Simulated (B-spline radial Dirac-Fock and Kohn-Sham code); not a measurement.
## Form factor and incoherent scattering function of Es⁶⁴⁺

System: the Es⁶⁴⁺ ion, configuration [Ar] 3d10 4s2 4p5.

Method: relativistic Hartree-Fock (Dirac-Fock) wave functions, averaged over the configuration. Computed with an atomic code on a B-spline grid. f₀ is the Fourier transform of the spherical electron density, S the Waller-Hartree incoherent function, and s = sin θ/λ. The electron scattering factor follows from the Mott-Bethe formula f_e = 0.023934 Å⁻¹·(Z − f₀)/s².

```
s (Å⁻¹)      f₀       S  f_e (Å)
      0  35.000   0.000        –
   0.06  34.975   0.025  425.658
   0.08  34.956   0.045  239.505
   0.09  34.944   0.057  189.273
   0.12  34.901   0.100  106.538
   0.14  34.865   0.136   78.316
   0.18  34.778   0.224   47.441
   0.22  34.669   0.334   31.812
   0.27  34.504   0.498   21.175
   0.33  34.264   0.735   14.228
   0.41  33.876   1.113    9.272
    0.5  33.353   1.612    6.285
   0.62  32.527   2.378    4.139
   0.77  31.320   3.449    2.732
   0.95  29.683   4.827    1.838
   1.17  27.521   6.540    1.250
   1.44  24.823   8.572    0.856
   1.77  21.729  10.861    0.590
   2.19  18.377  13.412    0.402
    2.7  15.198  15.967    0.275
   3.33  12.215  18.521    0.187
    4.1   9.430  21.145    0.128
   5.06   7.049  23.876    0.086
```

f₀ starts at the number of electrons, 35, and has fallen to half at s ≈ 2.33 Å⁻¹. The sum of ⟨r²⟩ over the electrons is 0.9348 bohr². For an ion f_e diverges as s goes to zero, because of the net charge.
